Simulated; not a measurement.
`CC1=C(I)C1` + `[NH]=[Nb]([F])([F])[F]` → `C[N]=[Nb]([F])([F])[F]` + `IC1=CC1`  (substitution at a C–C bond)

Isolated molecules relaxed with PBE0-D4/def2-TZVP; ΔE leaves out vibrations. CCSD(T)/CBS adds triple-zeta CCSD(T) − MP2 to the extrapolated MP2 energy (def2 sets, frozen cores). Elements past krypton have def2 core potentials. For I, Nb outer-core shells are correlated without core-valence functions, which leaves a few kJ/mol of doubt a bond. One conformer a species, not always the lowest.

| species | SCS-MP2/def2-TZVPP energy (Eh) |
| --- | --- |
| `CC1=C(I)C1` | -452.09075 |
| `[NH]=[Nb]([F])([F])[F]` | -411.46507 |
| `C[N]=[Nb]([F])([F])[F]` | -450.68876 |
| `IC1=CC1` | -412.85706 |

**Question.** Work out ΔE.

**Answer.** ΔE = (-450.68876) + (-412.85706) − (-452.09075) − (-411.46507) = 0.01000 Eh = +26.3 kJ/mol. CCSD(T)/CBS gives +31.3 kJ/mol.

Largest T1 diagnostic among the species: 0.021, so the coupled-cluster value is less sure than usual.

Leaving LDA and LC-ωPBE aside and taking each functional with its dispersion term where it has one, the values, not all of them listed here, spread over 7.2 kJ/mol, from B2PLYP to B97M-V. From BLYP to BHLYP (50 % exact exchange), in def2-TZVPP and without D4, ΔE moves by +4.2 kJ/mol.

Wall-clock times of runs on species here: CCSD(T)/def2-TZVPP single point (4 runs), 9.5 s to 10 min each. They ran on 2 to 4 threads of Arm Neoverse V1 or Intel Xeon at 2.5 GHz (where recorded), plus one NVIDIA H100 GPU for one of the runs. Some shared hosts and GPUs; development build.
